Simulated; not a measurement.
trans-PdMe(PMe3)2F (C₇H₂₁FP₂Pd) was relaxed with PBE-D4 (def2-SVP) in these states: neutral singlet, neutral triplet. The geometries follow in no particular order.

In the def2 sets Pd takes a core potential; there is no spin–orbit coupling.

A:

```xyz
32

Pd   -0.095   -0.116    0.167
C    -1.336   -1.179    1.390
H    -1.490   -0.668    2.364
H    -0.952   -2.199    1.602
H    -2.328   -1.282    0.895
P    -0.821    1.965    0.786
C    -2.131    2.287    2.039
C     0.630    2.953    1.330
C    -1.366    2.845   -0.732
H    -2.333    3.372    2.148
H    -1.813    1.875    3.016
H    -3.061    1.768    1.735
H     0.999    2.577    2.304
H     1.399    2.764    0.555
H     0.401    4.035    1.406
H    -0.560    2.646   -1.467
H    -2.311    2.404   -1.106
H    -1.497    3.933   -0.568
F     1.139    0.984   -1.109
P     0.929   -1.895   -0.848
C     0.618   -1.767   -2.655
C     2.748   -1.668   -0.729
C     0.626   -3.662   -0.427
H     1.264   -2.447   -3.245
H     0.833   -0.707   -2.900
H    -0.448   -1.977   -2.871
H     2.906   -0.602   -0.990
H     3.082   -1.838    0.312
H     3.304   -2.336   -1.418
H     0.898   -3.837    0.633
H    -0.452   -3.888   -0.545
H     1.218   -4.341   -1.073
```

B:

```xyz
32

Pd   -0.173   -0.394    0.272
C     0.950   -0.184    2.147
H     0.248   -0.010    2.986
H     1.603    0.695    1.982
H     1.546   -1.101    2.325
P    -1.933    1.102    0.711
C    -3.455    0.764    1.702
C    -1.197    2.575    1.532
C    -2.556    1.813   -0.870
H    -4.088    1.670    1.801
H    -3.162    0.414    2.712
H    -4.042   -0.040    1.215
H    -0.843    2.302    2.545
H    -0.321    2.854    0.914
H    -1.914    3.419    1.598
H    -1.641    2.031   -1.458
H    -3.159    1.058   -1.411
H    -3.155    2.735   -0.716
F     0.566    1.256   -0.826
P     1.439   -1.543   -0.996
C     1.223   -1.153   -2.783
C     3.068   -0.771   -0.626
C     1.797   -3.356   -0.953
H     2.121   -1.405   -3.386
H     1.025   -0.063   -2.808
H     0.340   -1.688   -3.181
H     2.908    0.321   -0.720
H     3.361   -0.996    0.417
H     3.861   -1.112   -1.323
H     2.030   -3.656    0.087
H     0.900   -3.917   -1.282
H     2.654   -3.619   -1.608
```

**Question.** Judge from the bond lengths which geometry belongs to which state (an estimate).

**Answer.** A is the neutral singlet (Pd1–C2 2.041 Å, Pd1–P20 2.289 Å, Pd1–P6 2.290 Å); B is the neutral triplet (Pd1–C2 2.195 Å, Pd1–P20 2.351 Å, Pd1–P6 2.351 Å).

The name describes the singlet; other states may take another shape.

Time and hardware: of two timed runs behind this (PBE-D4/def2-SVP relaxation; inputs of 32 atoms), the shorter took 21 s of wall time and the longer 4.2 min, on 6 threads of Intel Xeon at 2.7 GHz. Launch command: `dft run in.yaml --threads 6 --pin off --events-out ev --progress --plain --max-ram 7833MiB`. The hosts were shared, so the times are rough. The program was a development build.
